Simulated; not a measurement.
Cost and result up the ladder for Cu(acnac)(AsMe3) (C8H17AsCuNO) (29 atoms). Total charge 0; singlet. Geometry: PBE-D4/def2-SVP.

```
atom   x (Å)   y (Å)   z (Å)
 Cu1   0.344   0.426  -0.372
  O2  -0.316  -0.766   1.115
  C3   0.371  -0.904   2.186
  C4  -0.236  -1.821   3.236
  C5   1.615  -0.287   2.471
  C6   2.356   0.595   1.639
  C7   3.693   1.091   2.159
  N8   1.970   0.998   0.429
  H9   0.382  -1.915   4.150
 H10  -1.242  -1.445   3.516
 H11  -0.389  -2.831   2.798
 H12   2.063  -0.520   3.447
 H13   3.822   0.898   3.241
 H14   3.803   2.182   1.983
 H15   4.525   0.587   1.623
 H16   2.652   1.635   0.003
As17  -1.236   0.292  -1.981
 C18  -0.819  -0.515  -3.726
 C19  -2.714  -0.867  -1.399
 C20  -2.243   1.879  -2.564
 H21  -1.732  -0.613  -4.346
 H22  -0.374  -1.515  -3.561
 H23  -0.078   0.118  -4.253
 H24  -2.289  -1.850  -1.120
 H25  -3.161  -0.425  -0.488
 H26  -3.484  -0.986  -2.186
 H27  -2.684   2.371  -1.676
 H28  -1.551   2.590  -3.054
 H29  -3.050   1.598  -3.270
```

The program on 4 threads of Arm Neoverse V2 on a shared host. Times are rough, and most runs start from the orbitals of an earlier one. PBE0-D4/def2-TZVP serves as the yardstick here, not as an exact answer. Differences are given only for rows in sets of like size (and for xTB, whose basis is part of the method), since another set adds its own error. Binding counts from free atoms at the same level (Cu doublet, O triplet, C triplet, N quartet, H doublet, As quartet; other spins of the atoms weren't run), without zero-point energy or a counterpoise term.

Correlated methods freeze 28 core orbitals; core or outer-core shells of As are correlated, in sets that lack core-valence functions. The rows differ in basis, and correlated rows in double-zeta sets carry the largest basis error.

Correlated methods converge slowly with the basis, most of all in double-zeta sets.

| level | functions | wall time | binding energy per atom (eV) | difference from PBE0-D4/def2-TZVP (eV) | remarks |
| --- | --- | --- | --- | --- | --- |
| PBE-D4/def2-SVP | 288 | 7.5 s | 4.26 | – | – |
| PBE0-D4/def2-SVP | 288 | 12 s | 4.16 | – | – |
| MP2/def2-SVP | 288 | 16 s | 3.94 | – | test for broken spin undecided |
| PBE-D4/def2-TZVP | 505 | 17 s | 4.20 | 0.09 | – |
| r2SCAN-D4/def2-TZVP (with forces) | 505 | 30 s | 4.11 | 0.00 | – |
| PBE0-D4/def2-TZVP | 505 | 39 s | 4.11 | 0.00 | – |
